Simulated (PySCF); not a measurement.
## GaAt: frontier orbitals

r²SCANh at R = 2.685 Å; PySCF, scalar-relativistic core potentials, basis sets Ga def2-SVP, At def2-SVP with ECP60. State: ¹Σ⁺ (singlet), closed shell. Only the outer orbitals are listed, counted within each symmetry, core potentials removing the inner ones.

```json
{"orbital": "10σ", "occ.": "2", "ε (eV)": "-19.78", "on Ga (%)": "5", "main shells (%)": "95 At s"}
{"orbital": "11σ", "occ.": "2", "ε (eV)": "-10.48", "on Ga (%)": "72", "main shells (%)": "71 Ga s, 25 At p"}
{"orbital": "6π", "occ.": "2", "ε (eV)": "-6.76", "on Ga (%)": "7", "main shells (%)": "93 At p"}
{"orbital": "6π", "occ.": "2", "ε (eV)": "-6.76", "on Ga (%)": "7", "main shells (%)": "93 At p"}
{"orbital": "12σ", "occ.": "2", "ε (eV)": "-6.53", "on Ga (%)": "47", "main shells (%)": "53 At p, 25 Ga s, 21 Ga p"}
{"orbital": "7π", "occ.": "0", "ε (eV)": "-2.24", "on Ga (%)": "93", "main shells (%)": "93 Ga p"}
{"orbital": "7π", "occ.": "0", "ε (eV)": "-2.24", "on Ga (%)": "93", "main shells (%)": "93 Ga p"}
{"orbital": "13σ", "occ.": "0", "ε (eV)": "-0.22", "on Ga (%)": "83", "main shells (%)": "80 Ga p, 17 At p"}
```

Which are the highest filled and the lowest empty level, where do they sit, and how wide is the gap?

Highest filled 12σ at -6.53 eV (in %: 53 At p, 25 Ga s, 21 Ga p); lowest empty 7π at -2.24 eV (in %: 93 Ga p); the gap at r²SCANh is 4.29 eV.

```json
{
  "bond order (Mayer)": "1.16",
  "⟨S²⟩": "0.000",
  "charge on Ga (Mulliken, basis-dependent)": "0.29",
  "charge on Ga (Löwdin, basis-dependent)": "0.07",
  "dipole moment (positive dipole means Ga(−)At(+))": "-2.22 D"
}
```

Spin–orbit coupling is left out, which matters for elements this heavy, above all for dissociation energies.
